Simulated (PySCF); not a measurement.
A survey of $^{19}$F NMR shifts

[PySCF 2.14: coordinates at the GFN2-xTB level; shieldings: GIAO PBE0/pcSseg-1; in vacuum; non-relativistic Hamiltonian; equivalent nuclei averaged; single conformer]

Shieldings were converted by a linear fit to measured shifts: $^{19}$F (scatter 6.0 ppm rms, 7.0 ppm with the 5 outliers that the fit left out vs CFCl3, solution or neat liquid, with a term for F on sp3 carbon). Occasional misses reach two or three times the rms, and more in compound classes unlike the fitted ones.

Problem. Give the $^{19}$F shifts of `CO[C@@H]1C=C([SiH2]C)[C@@H](F)[SiH2]1`, `CC(=O)[C@@H]([SiH3])[SiH2]/C=C\CF`, `C[SiH2]C[C@@H]1C(=O)C[SiH2][C@@H]1F`.

Solution. 
| compound | environment | δ (ppm) |
| --- | --- | --- |
| CO[C@@H]1C=C([SiH2]C)[C@@H](F)[SiH2]1 | fluorine on an sp3 carbon | -220.7 |
| CC(=O)[C@@H]([SiH3])[SiH2]/C=C\CF | fluorine on an sp3 carbon | -222.0 |
| C[SiH2]C[C@@H]1C(=O)C[SiH2][C@@H]1F | fluorine on an sp3 carbon | -220.6 |

Problem. Order these by $^{19}$F shift, lowest first.
A. CCO[C@@H](F)[Si@@H]1CC=C[SiH2]1
B. COC[SiH2]C1=CC[SiH2][C@@H]1F
C. F[C@@H]1C[C@@H]1S
D. C=C[C@@H](F)/C(=C/[SiH3])CO[SiH3]

Solution. C (-217.2 ppm, fluorine on an sp3 carbon), B (-204.8 ppm, fluorine on an sp3 carbon), D (-182.2 ppm, fluorine on an sp3 carbon), A (-147.1 ppm, fluorine on an sp3 carbon).

Run times: 7 timed runs behind this (PBE0/pcSseg-1 NMR shielding; inputs of 10 to 23 atoms) took 4.4 s to 2.5 min of wall time each (median 2.1 min), on one thread of AMD EPYC 9R45 or Arm Neoverse N1. The hosts were shared, so the times are rough.
